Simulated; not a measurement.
Values are calculated unless marked as measured or tabulated.
The cerium ion Ce3+, configuration [Xe] 5d1 (not the ground configuration).

Code: a radial shooting solver on a logarithmic mesh with Libxc functionals. Model: scalar-relativistic Kohn-Sham, PBEsol, spin-polarised, spherical densities, finite nucleus; open shells are filled with parallel spins first (spin-orbit coupling, left out, can overturn this in heavy ions); Fermi nuclear charge, rms radius 4.8771 fm.

Energy parts (eV):
part                      energy
total                 -240958.99
kinetic                255358.34
electron-nucleus      -582034.02
Hartree                 91289.05
exchange-correlation    -5572.36

Orbitals (lengths in bohr, moments of r in powers of bohr; <r^-3> diverges for s and p1/2; r(90%) holds 90 % of the orbital's charge):
\begin{tabular}{lrrrr}
orbital & occ. & eigenvalue (eV) & r(90%) & <r^-3> \\ \hline
1s down & 1 & -40279.63 & 0.0443 & - \\
1s up & 1 & -40279.63 & 0.0443 & - \\
2s up & 1 & -6477.113 & 0.163 & - \\
2s down & 1 & -6477.066 & 0.163 & - \\
2p up & 3 & -5805.423 & 0.150 & 7966 \\
2p down & 3 & -5805.387 & 0.150 & 7966 \\
3s up & 1 & -1421.125 & 0.409 & - \\
3s down & 1 & -1421.101 & 0.409 & - \\
3p up & 3 & -1207.482 & 0.415 & 1594 \\
3p down & 3 & -1207.456 & 0.415 & 1594 \\
3d up & 5 & -903.6009 & 0.397 & 218.4 \\
3d down & 5 & -903.5619 & 0.397 & 218.4 \\
4s up & 1 & -313.0626 & 0.912 & - \\
4s down & 1 & -312.9952 & 0.912 & - \\
4p up & 3 & -243.0308 & 0.976 & 347.7 \\
4p down & 3 & -242.9687 & 0.976 & 347.7 \\
4d up & 5 & -142.1151 & 1.11 & 39.50 \\
4d down & 5 & -142.0492 & 1.11 & 39.50 \\
5s up & 1 & -67.6745 & 2.11 & - \\
5s down & 1 & -67.2123 & 2.10 & - \\
5p up & 3 & -49.2808 & 2.41 & 56.55 \\
5p down & 3 & -48.6735 & 2.40 & 57.43 \\
5d up & 1 & -25.8156 & 3.30 & 4.270 \\
5d down & 0 & -25.0177 & 3.31 & 4.326 \\
\end{tabular}

The highest occupied level is 5d up at -25.816 eV. The electron density at the nucleus is 3.972e+05 e/bohr^3 (large components only). Summed over all electrons, <r^2> = 41.20 bohr^2, which gives a Langevin (diamagnetic) susceptibility term of -32.6 x 10^-6 cm^3/mol. Spin moment in Bohr magnetons: 1.

Timing: the calculation behind this took 0.24 s (wall time) on one thread (processor not recorded).
